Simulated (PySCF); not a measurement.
Identify the unknown among the candidates.

All candidates are C8H6N2.

- Dipole: 3.49 D [PBE0/pcSseg-1]
- Rotational structure: rotational constants A, B, C: 1.824, 0.958, 0.694 GHz [GFN2-xTB]
- 1H NMR: chemical shifts (computed TMS as zero) by class: 4.75 (1 H), 4.48 (1 H), 3.67 (1 H), 1.86 (3 H) ppm [GIAO PBE0/pcSseg-1]
- 13C NMR: chemical shifts (computed TMS as zero) by class: 160.2 (1 C), 123.7 (1 C), 123.0 (1 C), 119.3 (1 C), 112.9 (1 C), 74.3 (1 C), 25.5 (1 C), 18.2 (1 C) ppm [GIAO PBE0/pcSseg-1]
- NMR, other nuclei: isotropic shieldings of nuclei other than C and H, by class: -100 (1 N), -39 (1 N) ppm [GIAO PBE0/pcSseg-1]

The electronic properties come from PySCF, for the isolated species, density fitting. Levels stand in brackets. The structure is a single GFN2-xTB conformer in the gas phase; no vibrational or solvent corrections. NMR values are class means; diastereotopic atoms form classes of their own.

Question: Which candidate is it?
A. `N#C[C@@]12CC=C[C@]1(C#N)C2`
B. `C=Nc1cccc(C#N)c1`
C. `C=C1C(C#N)=C1[C@@H](C)C#N`
D. `C=N/C=C1/C(=C)C=C1C#N`
E. `c1cnc2ncccc2c1`

Answer: C. It is `C=C1C(C#N)=C1[C@@H](C)C#N`. Numbering: `[CH2:1]=[C:2]1[C:3]([C:4]#[N:5])=[C:6]1[C@@H:7]([CH3:8])[C:9]#[N:10]`. Its formula, C8H6N2, gives 7 degrees of unsaturation: 1 ring and 6 π bonds in the structure found. 8 carbons fall into 8 classes; from least to most shielded: fully substituted alkene carbon [C6] (160.2 ppm), fully substituted alkene carbon [C2] (123.7 ppm), fully substituted alkene carbon [C3] (123.0 ppm), nitrile carbon [C9] (119.3 ppm), nitrile carbon [C4] (112.9 ppm), terminal =CH2 carbon [C1] (74.3 ppm), sp3 carbon next to a nitrile [C7] (25.5 ppm), methyl carbon [C8] (18.2 ppm). Hydrogen classes from least to most shielded: 1 H on a terminal =CH2 carbon, C1 (4.75 ppm), 1 H on a terminal =CH2 carbon, C1 (4.48 ppm), 1 H on an sp3 carbon next to a nitrile, C7 (3.67 ppm), 3 H on a methyl carbon, C8 (1.86 ppm). The other shieldings belong to: -100 ppm, nitrile nitrogen [N5]; -39 ppm, nitrile nitrogen [N10]. The optimised geometry has point group C1 and is an asymmetric top.

The others, at the same levels:
- `N#C[C@@]12CC=C[C@]1(C#N)C2` fails: its computed 13C shifts are 140.3 (1 C), 140.3 (1 C), 123.0 (1 C), 121.5 (1 C), 44.7 (1 C), 35.6 (1 C), 33.7 (1 C), 24.9 (1 C) ppm, 1H shifts are 6.18 (1 H), 5.78 (1 H), 3.16 (1 H), 2.76 (1 H), 1.92 (1 H), 0.75 (1 H) ppm and rotational constant A is 1.697 GHz (against 1.824 GHz).
- `c1cnc2ncccc2c1` fails: it has 5 carbon classes against 8; its computed 13C shifts are 160.0 (1 C), 158.8 (2 C), 143.1 (2 C), 126.5 (1 C), 126.5 (2 C) ppm, 1H shifts are 9.62 (2 H), 8.45 (2 H), 7.66 (2 H) ppm and rotational constant A is 3.235 GHz (against 1.824 GHz).
- `C=N/C=C1/C(=C)C=C1C#N` fails: its computed 13C shifts are 164.1 (1 C), 157.7 (1 C), 152.4 (1 C), 150.1 (1 C), 135.4 (1 C), 131.6 (1 C), 117.4 (1 C), 110.0 (1 C) ppm, 1H shifts are 7.72 (1 H), 7.52 (1 H), 7.41 (1 H), 6.76 (1 H), 5.43 (1 H), 5.40 (1 H) ppm and rotational constant A is 1.594 GHz (against 1.824 GHz).
- `C=Nc1cccc(C#N)c1` fails: its computed 13C shifts are 157.9 (1 C), 156.5 (1 C), 136.0 (1 C), 135.7 (1 C), 134.3 (1 C), 124.4 (1 C), 124.0 (1 C), 118.4 (1 C) ppm, 1H shifts are 7.75 (1 H), 7.74 (1 H), 7.74 (1 H), 7.72 (1 H), 7.55 (1 H), 6.94 (1 H) ppm and rotational constant A is 2.998 GHz (against 1.824 GHz).

Each candidate is one conformer, not necessarily the lowest. The conformers computed, where there is a choice (atom-mapped SMILES and torsion angles):
- `[CH2:1]=[C:2]1[C:3]([C:4]#[N:5])=[C:6]1[C@@H:7]([CH3:8])[C:9]#[N:10]`: C3–C6–C7–C8 -1°
- `[CH2:1]=[N:2]/[CH:3]=[C:4]1/[C:5](=[CH2:6])[CH:7]=[C:8]1[C:9]#[N:10]`: C1–N2–C3–C4 180°
- `[CH2:1]=[N:2][c:3]1[cH:4][cH:5][cH:6][c:7]([C:8]#[N:9])[cH:10]1`: C1–N2–C3–C4 -52°

The conformers of `N#C[C@@]12CC=C[C@]1(C#N)C2` aren't listed.

Time and hardware: 7 timed runs behind this (inputs of 16 atoms) needed 26 to 70 s of wall time each (median 29 s), on one thread (processor not recorded).
